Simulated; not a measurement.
Charge is removed step by step from the 6p3/2 level of neutral hassium, starting from [Hg] 5f14 6p(1/2: 2, 3/2: 4) 6d6 7s2. Method: Dirac Kohn-Sham, PBEsol, spin-unpolarised, spherical densities, finite nucleus; open shells fill j = l - 1/2 first; Fermi nuclear charge, rms radius 5.97 fm (estimated from 0.836 A^(1/3) + 0.57 fm); computed with a radial shooting solver on a logarithmic mesh with Libxc functionals.

removed (e)  E - E(0) (eV)  eigenvalue (eV)  E minus straight line (eV)
0                    0.000          -40.324                       0.000
0.1                  4.084          -41.367                      -0.498
0.2                  8.274          -42.432                      -0.891
0.3                 12.572          -43.519                      -1.176
0.4                 16.979          -44.625                      -1.351
0.5                 21.497          -45.750                      -1.415
0.6                 26.129          -46.892                      -1.365
0.7                 30.876          -48.051                      -1.200
0.8                 35.740          -49.226                      -0.919
0.9                 40.722          -50.416                      -0.519
1                   45.824          -51.621                       0.000

Removing the whole electron costs 45.824 eV by Delta-SCF, against 40.324 eV from minus the eigenvalue at the starting occupation. Slater's transition state (half an electron removed) gives 45.750 eV. Integrating minus the eigenvalue over the occupation (Janak's theorem) gives 45.824 eV. The mean slope of the eigenvalue, de/dn, is 11.3 eV per electron.

Timing: 11 timed runs behind this took 0.2 to 0.21 s of wall time each (median 0.2 s), on one thread of Arm Neoverse V2. The hosts were shared with other jobs, which can slow a run.
